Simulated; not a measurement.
Trial structure: BaH2, start shape: linear.

```xyz
3

Ba     0.0000     0.0000     0.0000
H      0.0000     0.0000     2.4041
H      0.0000     0.0000    -2.4041
```
Charge 0, spin multiplicity 1.

**Question.** Does this structure survive relaxation with PBE0-D3(BJ)/def2-TZVP with def2 ECPs, restricted, and what comes out?

**Answer.** After 3 energy evaluations the energy has fallen by 0.04 kcal/mol and the intended bonds are there, in a shape that is linear. The end point (D∞h): saddle of order 2, 424i, 424i cm⁻¹. The lowest imaginary mode moves mainly H2, H3. The symmetry of the start probably held the run here.
Pushed off the saddle, the structure relaxes by a further 10.6 kcal/mol and now the bonds are those of the previous point, in a shape that is bent, 113° (now against before: Ba–H 2.26 against 2.38 Å; sorted bond angles differing by up to 67°). The end point (C2v): minimum.

Final distances Ba1–H2 2.258 Å, Ba1–H3 2.258 Å; angles at Ba1 113°.

Bonds are judged by distance (1.2 times the sum of covalent radii, 1.32 for bridging hydrogen, 1.5 where pieces are held stiffly; atoms across a flat four-ring of two O, N, S or halogen bridges, and doubly bridged s-block atoms, are not joined).
